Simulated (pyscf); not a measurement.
Two elementary routes open to `[CH2]1[CH2][SiH2]1` in the gas phase (singlet surface):
A. `[CH3][CH2][SiH]` [singlet] (H–Si, C–Si broken; C–H formed)
B. `[CH2]=[CH][SiH3]` (C–Si, C–H broken; H–Si formed)

Optimised with ωB97X-D3(BJ)/def2-SVP in PySCF. MP2 and CC: frozen core, UHF for open shells. ΔMP2 is the change of the MP2 total energy from the triple- to the quadruple-zeta basis.

**Question.** Rank the routes by free-energy barrier at 1200 K, lowest first, for CCSD(T)/def2-TZVPP + ΔMP2(QZVPP) energies (ideal gas, 1 atm, RRHO with modes under 100 cm⁻¹ raised to 100, one conformer, R ln 2 for rigid chiral ones).

**Answer.** A (1.04 eV), B (2.41 eV)

Route A is the fastest of these, ahead of the next by 1.37 eV. The most stable products are those of B (ΔG = -0.69 eV), whose barrier is 1.37 eV higher: the kinetic and the thermodynamic product differ. At 298 K A is still the fastest. Only these routes are compared; each barrier is that of the saddle found, and lower ones may exist. The CCSD(T) − MP2 part came from the unnamed code, without density fitting, on the same reference.
